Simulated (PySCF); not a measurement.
Family: H-ended aluminium nitride flakes. Gas-phase values, no solvent. Each species was relaxed from one start; no search for lower structures was made at this level. Strings in code marks are SMILES.

The LUMO from two functionals at the same geometries (B3LYP-D3(BJ)/def2-SVP), both in PySCF: PBE-D3(BJ)/def2-SVP and B3LYP-D3(BJ)/def2-SVP. B3LYP has the VWN-RPA correlation part, as in Gaussian. 

```
species                                                                                                                           B3LYP-D3(BJ)/def2-SVP (eV)
--------------------------------------------------------------------------------------------------------------------------------  --------------------------
aluminium nitride flake of 1 rings (benzene shape) `[NH]1[AlH][NH][AlH][NH][AlH]1`                                                                     -0.14
aluminium nitride flake of 2 rings (naphthalene shape) `[NH]1[AlH][NH][Al]2[NH][AlH][NH][AlH][N]2[AlH]1`                                               -0.56
aluminium nitride flake of 4 rings (pyrene shape) `[NH]1[AlH][N]2[AlH][NH][Al]3[NH][AlH][NH][Al]4[NH][AlH][N]([AlH]1)[Al]2[N]34`                       -0.89
```

Q: What does PBE-D3(BJ)/def2-SVP give for each?

A: 
- aluminium nitride flake of 1 rings (benzene shape) `[NH]1[AlH][NH][AlH][NH][AlH]1`: -0.75
- aluminium nitride flake of 2 rings (naphthalene shape) `[NH]1[AlH][NH][Al]2[NH][AlH][NH][AlH][N]2[AlH]1`: -1.15
- aluminium nitride flake of 4 rings (pyrene shape) `[NH]1[AlH][N]2[AlH][NH][Al]3[NH][AlH][NH][Al]4[NH][AlH][N]([AlH]1)[Al]2[N]34`: -1.49
Over these rows, drawn at random from the members with no instability flagged (it was tested for open shells, ions and some series alone), PBE minus B3LYP-D3(BJ): mean -0.60 eV, from -0.61 eV to -0.59 eV.
